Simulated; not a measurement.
Cartesian coordinates (Å):
```xyz
5

O      0.6024    -0.0365     0.9143
Si    -0.2552     0.2065    -0.3767
H     -0.4971     1.6216    -0.6647
H     -0.7448    -0.9212    -1.1831
H      0.8947    -0.8703     1.3103
```
Charge +1, spin multiplicity 1.

Computed with frozen-core CCSD(T)/cc-pVTZ // r2SCAN-D4/def2-TZVP.

```yaml
HF energy: -365.33183 Ha
MP2 correlation energy: -0.34105 Ha
```

Q: Estimate the CCSD correlation energy, the (T) correction, the total energy and the T1 diagnostic.

A: 
```yaml
CCSD correlation energy: -0.35904 Ha
"(T) correction": -0.01169 Ha
CCSD(T) total energy: -365.70256 Ha
T1 diagnostic: 0.015
```
